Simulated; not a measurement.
Input:

```yaml
crystal:
  periodic: [false, false, false]
  atoms:
    - { symbol: Zn, position_ang: [-1.1142, -0.7716, -1.6042] }
    - { symbol: H, position_ang: [0.53, -1.8239, -1.0997] }
    - { symbol: Cl, position_ang: [-2.8576, 0.2921, -2.1734] }
    - { symbol: H, position_ang: [0.731, -1.1887, -0.3751] }
    - { symbol: O, position_ang: [0.18, -0.1153, 0.0457] }
    - { symbol: C, position_ang: [0.5619, 0.7269, 1.0938] }
    - { symbol: H, position_ang: [0.519, 0.1982, 2.0529] }
    - { symbol: H, position_ang: [1.5759, 1.1072, 0.9291] }
    - { symbol: H, position_ang: [-0.126, 1.575, 1.1309] }
basis:
  gaussian: { orbitals: def2-SVP }
hamiltonian:
  xc: pbe
  dispersion: d4
relax:
  f_tol: 0.15
  max_steps: 25
  restrain:
    - { distance: [0, 4], at: 1.88, k: 30.0 }
    - { distance: [3, 1], at: 0.62, k: 30.0 }
    - { distance: [0, 1], at: 2.83, k: 30.0 }
    - { distance: [3, 4], at: 2.27, k: 30.0 }
```

Run as:

```bash
$ dft run input.yaml --threads 2 --pin off --max-ram 3072MiB --backend cpu --events-out ev --progress --plain --runs-dir out
```

Hardware: 2 threads of Intel(R) Xeon(R) Platinum 8488C (Sapphire Rapids) (shared host).

Roughly how long does this run take, and how much memory?

23 s, with a peak of 0.17 GiB, for 15 ionic steps.
